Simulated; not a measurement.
Values are calculated unless marked as measured or tabulated.
The potassium ion K3+, 16 electrons, occupied as [Ne] 3s2 3p4.

Level of theory: scalar-relativistic Kohn-Sham, r2SCAN, spin-unpolarised, spherical densities, finite nucleus; meta-GGA in the generalised Kohn-Sham scheme; Fermi nuclear charge, rms radius 3.4349 fm (a radial shooting solver on a logarithmic mesh with Libxc functionals).

Energy parts (eV):
part                      energy
total                 -16304.708
kinetic                16405.366
electron-nucleus      -38162.093
Hartree                 6331.260
exchange-correlation    -879.241

Orbitals (lengths in bohr, moments of r in powers of bohr; <r^-3> diverges for s and p1/2):
| orbital | occ. | eigenvalue (eV) | <r^-3> | <1/r> |
|---|---|---|---|---|
| 1s | 2 | -3583.029 | - | 18.71 |
| 2s | 2 | -402.1165 | - | 3.820 |
| 2p | 6 | -326.6815 | 155.6 | 3.709 |
| 3s | 2 | -73.6626 | - | 1.152 |
| 3p | 4 | -55.1911 | 17.37 | 1.046 |

The highest occupied level is 3p at -55.191 eV. The density falls to 0.001 e/bohr^3 at r = 2.88 bohr. The electron density at the nucleus is 5212 e/bohr^3 (large components only).

Cost: the run behind this took 0.05 s (wall time) on one thread (processor not recorded).
